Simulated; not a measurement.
The numbers below are computed, except where a source is named.
Sg3+, configuration [Rn] 5f14 6d2 7s1 (not the ground configuration).

Level of theory: scalar-relativistic Kohn-Sham, PBEsol, spin-polarised, spherical densities, point nucleus; open shells are filled with parallel spins first (spin-orbit coupling, left out, can overturn this in heavy ions) (a radial shooting solver on a logarithmic mesh with Libxc functionals).

Energy parts (eV):
part                       energy
total                 -1102692.88
kinetic                1411923.39
electron-nucleus      -2894429.05
Hartree                 396284.58
exchange-correlation    -16471.80

Orbitals (lengths in bohr, moments of r in powers of bohr):
orbital,occ.,eigenvalue (eV),<r^2>
1s up,1,-166512.8,0.0001686
1s down,1,-166512.8,0.0001686
2s up,1,-33031.83,0.002474
2s down,1,-33031.77,0.002474
2p up,3,-25624.99,0.002456
2p down,3,-25624.93,0.002456
3s up,1,-8726.300,0.01600
3s down,1,-8726.275,0.01600
3p up,3,-6735.894,0.01854
3p down,3,-6735.870,0.01854
3d up,5,-5408.627,0.01570
3d down,5,-5408.586,0.01570
4s up,1,-2428.924,0.07193
4s down,1,-2428.871,0.07193
4p up,3,-1784.617,0.08879
4p down,3,-1784.565,0.08879
4d up,5,-1278.947,0.09575
4d down,5,-1278.886,0.09574
4f up,7,-787.7957,0.08823
4f down,7,-787.7398,0.08823
5s up,1,-612.3078,0.2846
5s down,1,-612.1930,0.2846
5p up,3,-401.9356,0.3768
5p down,3,-401.8319,0.3768
5d up,5,-223.2653,0.4968
5d down,5,-223.1500,0.4964
5f up,7,-59.8941,0.8792
5f down,7,-59.5630,0.8659
6s up,1,-121.6886,1.292
6s down,1,-121.0869,1.281
6p up,3,-70.4961,2.063
6p down,3,-69.2243,2.023
6d up,2,-31.4695,4.300
6d down,0,-29.2435,4.230
7s up,1,-31.9002,6.890
7s down,0,-29.3959,6.986

The highest occupied level is 6d up at -31.470 eV. Summed over all electrons, <r^2> = 53.52 bohr^2, which gives a Langevin (diamagnetic) susceptibility term of -42.4 x 10^-6 cm^3/mol.

Timing: the calculation behind this needed 0.48 s (wall time) on one thread (processor not recorded).
